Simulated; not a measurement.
`[CH3][AlH][SiH2]S` + `CC1C=N1` → `[AlH2][SiH2]S` + `CC1(C)C=N1`  (formal exchange of groups at the Al–C bond)

Program: an electronic-structure code. Geometries: PBE0-D4/def2-TZVP. ΔE: electronic, gas phase. CCSD(T)/CBS adds triple-zeta CCSD(T) − MP2 to the extrapolated MP2 energy (def2 sets, frozen cores). Functionals use def2-TZVPP. Each species was taken in one conformer, which may not be the lowest.

(1) Is it downhill or uphill in electronic energy at CCSD(T)/CBS, and by how much? (Estimate.)

(2) What do these levels give: r2SCAN-D4, B2PLYP, CCSD/def2-TZVPP, HF/def2-QZVPP, MP2/def2-QZVPP, CCSD/CBS(def2)? (Best estimate.)

Largest T1 diagnostic among the species: 0.012.

## Answers

(1) Computed: Uphill: ΔE = +0.31 eV.

(2) The program gave: r2SCAN-D4 0.35, B2PLYP 0.35, CCSD/def2-TZVPP 0.30, HF/def2-QZVPP 0.29, MP2/def2-QZVPP 0.31, CCSD/CBS(def2) 0.32 eV.

The D4 term adds −0.04 eV with B3LYP and −0.02 eV with PBE0; it sums over pairs of atoms, weighted by their polarisabilities, and B3LYP, whose exchange is more repulsive, gets the larger term.

B3LYP here is the variant with VWN-RPA as its local correlation; programs differ in this.

Wall times of runs on species here (8 to 12 atoms): PBE0-D4/def2-TZVPP single point (4 runs), 1.9 to 3.2 s each on 2 to 4 threads; PBE0-D4/def2-TZVP vibrational analysis (2 runs), 91 to 97 s each on 2 threads. They ran on Arm Neoverse V1 or Arm Neoverse V2. The hosts were shared with other jobs. The program was a development build.
